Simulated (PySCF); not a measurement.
[Au(HCN)2]+ relaxed at several levels

Computed with PySCF 2.14.0, def2-SVP on the ligands, density fitting, scalar-relativistic core potentials, no spin-orbit coupling, vacuum. Each row is relaxed at its own level from the same template. Distances are means of the shortest metal–ligand contacts, charges and spins Mulliken's; removal energies are rigid, with the ligand's formal charge and no counterpoise, so too large; for an anion taken off a cation in vacuum most of it is the attraction of opposite charges, and multiply charged cations can part far more cheaply with an electron moved from ligand to metal.

| level | basis on the metal | point group | M–HCN (Å) | charge on M (e) | HOMO–LUMO gap (eV) | removal of one HCN (eV) | strongest infrared band, degenerate modes summed (cm⁻¹) | unstable modes (below −25 cm⁻¹) |
| --- | --- | --- | --- | --- | --- | --- | --- | --- |
| TPSS | def2-SVP with ECP60 | D∞h | 1.977 | 0.39 | 5.08 | 2.76 | – | not given |

Problem. What does the calculation give for BP86, def2-SVP with ECP60?

Solution. point group: D∞h, M–HCN (Å): 1.971, charge on M (e): 0.35, HOMO–LUMO gap (eV): 4.94, removal of one HCN (eV): 2.81, strongest infrared band, degenerate modes summed (cm⁻¹): 3326, unstable modes (below −25 cm⁻¹): 0.
```xyz
7

Au    0.0000    0.0000    0.0000
N     0.0000    0.0000    1.9711
C     0.0000    0.0000    3.1313
H     0.0000    0.0000    4.2249
N     0.0000    0.0000   -1.9711
C     0.0000    0.0000   -3.1313
H     0.0000    0.0000   -4.2249
```

One start shape was tried for each, so a minimum needn't be the lowest isomer.

Run times: 7 timed runs behind this (inputs of 7 atoms) took 0.8 to 32 s of wall time each (median 15 s), on 2 threads of Arm Neoverse V1 or Arm Neoverse V2. The hosts were shared, so the times are rough.
